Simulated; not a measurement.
Reactions of `C=COCCC`.

Gas-phase electronic energies from the program, PBE0-D4/def2-TZVP geometries. CCSD(T)/CBS adds triple-zeta CCSD(T) − MP2 to the extrapolated MP2 energy (def2 sets, frozen cores). This one scheme is used for every species, atoms too. Functionals use def2-TZVPP. Open shells (•) are unrestricted, without spin–orbit coupling. Spin–orbit coupling would lower the free atoms: a little for C, O. Each species was taken in one conformer, which may not be the lowest. Close contacts that the SMILES don't draw, and that count in the energies: Cl···B 2.13 Å in `BC(Cl)CC`.

```json
{"reaction": "`C=COCCC` → `CC(C)=C(C)O`", "CCSD(T)/CBS(def2) (eV)": "?"}
{"reaction": "`C=COCCC` + `BCCl` → `BC(Cl)CC` + `C=COC`", "CCSD(T)/CBS(def2) (eV)": "-0.11"}
{"reaction": "`C=COCCC` → `CC1(C)COC1`", "CCSD(T)/CBS(def2) (eV)": "0.16"}
{"reaction": "`C=COCCC` → `C1CCOCC1`", "CCSD(T)/CBS(def2) (eV)": "-0.71"}
{"reaction": "`C=COCCC` → 5 C• + 10 H• + O•", "CCSD(T)/CBS(def2) (eV)": "66.95"}
{"reaction": "`C=COCCC` + HCl → `C=COCCCl` + CH₄", "CCSD(T)/CBS(def2) (eV)": "?"}
{"reaction": "`C=COCCC` → `C=COCC` + `[CH2]` (triplet)", "CCSD(T)/CBS(def2) (eV)": "4.51"}
{"reaction": "`C=COCCC` + `FC(F)(F)S` → `C=CSC(F)(F)F` + `CCCO`", "CCSD(T)/CBS(def2) (eV)": "-0.05"}
{"reaction": "`C=COCCC` → `C=COC(C)C`", "CCSD(T)/CBS(def2) (eV)": "-0.11"}
{"reaction": "`C=COCCC` + H₂O → `C=COCO` + `CC`", "CCSD(T)/CBS(def2) (eV)": "?"}
```

(1) Fill in the missing values. (An estimate is asked.)

Largest T1 diagnostic: 0.013, for `C=CSC(F)(F)F`.

Answers

(1) The program gave: `C=COCCC` → `CC(C)=C(C)O`: -0.55 eV; `C=COCCC` + HCl → `C=COCCCl` + CH₄: +0.16 eV; `C=COCCC` + H₂O → `C=COCO` + `CC`: +0.39 eV.

Wall times of runs on species here (2 to 16 atoms): PBE0-D4/def2-TZVPP single point (19 runs), 0.2 to 15 s each on 2 to 4 threads, plus one NVIDIA H100 GPU for 6 of the runs; PBE0-D4/def2-TZVP vibrational analysis (13 runs), 0.8 s to 3.3 min each on 2 to 4 threads, plus one NVIDIA H100 GPU for 3 of the runs. They ran on various AMD EPYC and Arm Neoverse processors (where recorded). Some hosts and some GPUs were shared, so the times are rough. The program was a development build.
